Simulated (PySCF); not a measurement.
# How the electrostatic solvation energy scales with the dielectric constant

System: CH3Cl3SSi (SMILES CS[Si](Cl)(Cl)Cl), singlet, at a GFN2-xTB geometry. Level: B3LYP/6-31G (PySCF). Sums are taken with unrounded values, so a last digit can differ.

IEF-PCM at a fixed geometry gives E(solvent) - E(gas) = -3.86 kcal/mol in water (ε = 78.3553). Other solvents: methanol (ε = 32.613), 2-propanol (ε = 19.264), toluene (ε = 2.3741).

**Question.** Estimate the other solvents by scaling with f(ε) = (ε - 1)/(2ε + 1) (Onsager, for a dipole).

**Answer.** f = 0.4905 for water; each estimate is -3.86 × f(ε)/0.4905.
| solvent | f(ε) | estimate (kcal/mol) | IEF-PCM run (kcal/mol) |
|---|---|---|---|
| methanol | 0.4774 | -3.76 | -3.75 |
| 2-propanol | 0.4621 | -3.64 | -3.61 |
| toluene | 0.2390 | -1.88 | -1.79 |
The scaling leaves out higher multipoles, the cavity's shape and the solute's polarisation. Cavity and dispersion terms are in neither column.
